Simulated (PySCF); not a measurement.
# Md⁶⁵⁺: ionisation energy

Md⁶⁵⁺ [Kr] (1S) → Md⁶⁶⁺ [Ar] 3d10 4s2 4p5 (2P), as a difference of total energies. Calculation: PySCF 2.14, in an uncontracted even-tempered set (17 s from 11 bohr⁻², ratio 2.5; 14 p from 14 bohr⁻², ratio 2.5; 7 d from 26 bohr⁻², ratio 2.5; 4 f from 71 bohr⁻², ratio 2.7; 4 g from 110 bohr⁻², ratio 2.7); scalar relativity by spin-free X2C-1e. Correlated levels: outer shells: [Ne] frozen; virtual orbitals above 40 to 60 times the deepest correlated orbital energy dropped. The calculations carry no spin-orbit coupling.

```tsv
method	ionisation energy (eV)
UHF	4861.2
LDA	4862.8
PBE	4862.1
PBE0	4862.4
r2SCAN	4863.2
MN15	4867.3
BP86	4862.9
MP2 (outer shells)	4862.9
SCS-MP2 (outer shells)	4862.7
```

A first-order spin-orbit estimate (lowest level to lowest level, LS coupling) adds -146.0 eV.

Breit and QED terms and the two-electron picture change are absent.

For comparison: 4720 ± 30 eV (theoretical estimate listed by NIST; NIST Atomic Spectra Database, ionization energies).
